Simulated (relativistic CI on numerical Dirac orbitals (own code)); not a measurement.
Rf79+: sensitivity of the levels to the model

Base calculation: Dirac-Coulomb-Breit CI, separate exchange-only KLI orbitals for each configuration, model QED, unscaled Slater integrals.

Configurations in the expansion (outside the closed core [Ne]): 3s2.3p6.3d7, 3s2.3p5.3d8, 3s2.3p4.3d9, 3s.3p6.3d8, 3p6.3d9, 3s.3p5.3d9, 3s2.3p6.3d6.4s, 3s2.3p6.3d6.4p, 3s2.3p4.3d8.4s, 3s2.3p6.3d6.4d, 3s2.3p5.3d7.4s, 3s2.3p6.3d6.4f, 3s2.3p4.3d8.4p, 3s2.3p6.3d5.4s2, 3s2.3p5.3d7.4p, 3s2.3p6.3d6.5s. Levels of other configurations are missing.

The lowest level and the first level of each name with at least 55 % of one term (blank where a level has no safe partner in the second run):

```tsv
Level	Base (eV)	Shift (eV)
3s2.3p6.3d7 4F_9/2	0.00	0.00
3s2.3p6.3d7 4F_7/2	341.00	-0.22
3s2.3p6.3d7 2H_11/2	360.92	-0.54
3s2.3p6.3d7 2F_7/2	375.39	+0.32
3s2.3p6.3d7 2F_5/2	381.01	+0.53
3s2.3p6.3d7 2D_3/2	412.05	+1.81
3s2.3p6.3d7 4F_5/2	691.89	-0.08
3s2.3p5.3d8 4G°_11/2	885.70	-0.53
3s2.3p5.3d8 4F°_9/2	914.57	+0.12
3s2.3p5.3d8 2P°_1/2	935.45	+0.32
3s2.3p5.3d8 2P°_3/2	959.61	+0.75
3s2.3p5.3d8 4G°_9/2	1237.69	-0.39
3s2.3p5.3d8 2H°_11/2	1266.86	-0.40
3s2.3p5.3d8 2G°_9/2	1299.36	+0.14
```

At this charge energies of transitions that change n are usually good to better than 1 %, and those within a shell (Δn = 0) to a few per cent.

Task: One thing was changed in a second run, which moved the levels as shown. Which?
A. Breit term removed
B. one mean potential for all configurations
C. QED terms removed
D. configuration mixing switched off

Result: D. Configuration mixing switched off. Without mixing, levels that were pushed by configurations of the same parity and J return to their single-configuration places.

LS names give the leading component of a level, which can be under half, so a name can repeat, a term be missing and a line seem to break the LS rules.

Of two timed runs behind this, the shorter took 2.3 s of wall time and the longer 2.5 s, on one thread (processor not recorded).
